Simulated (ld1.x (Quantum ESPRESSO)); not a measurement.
**PBE TM dataset for Pu, scalar-relativistic all-electron reference.**

plutonium, norm-conserving Troullier–Martins (Kleinman–Bylander form), made with ld1.x (Quantum ESPRESSO) 7.5 (PBE, scalar-relativistic). Core [Rn], reference 5f5 6d1 7s2 7p0. Waves: 7s (bound): rc 3.05 bohr; 6d (bound): rc 3.35 bohr; 5f (bound): rc 1.50 bohr; 7p (bound, empty): rc 3.10 bohr. Local part: the p channel. Core correction: a·sin(br)/r model core inside 1.50 bohr.

Calculated quality:

| Property | Result |
| --- | --- |
| Cutoffs needed | 110 Ry and 140 Ry (the cutoffs (Ry, on a coarse ladder) from which the occupation-weighted sum of valence levels, in a spherical-Bessel basis at the reference potential, stays within 10 and 1 mRy of its value at 400 Ry) |
| Ghost test | ghost state, extra bound levels that the all-electron valence spectrum of the same l lacks: s at -60.9 eV; a true bound ghost makes a file unfit for plane-wave use (spherical-Bessel basis up to 400 Ry, 20 bohr box) |
| Configuration tests | 2 of 7 tests not solved or not reliable |

Generation and tests took about 2.4 s on one core of a shared server CPU.
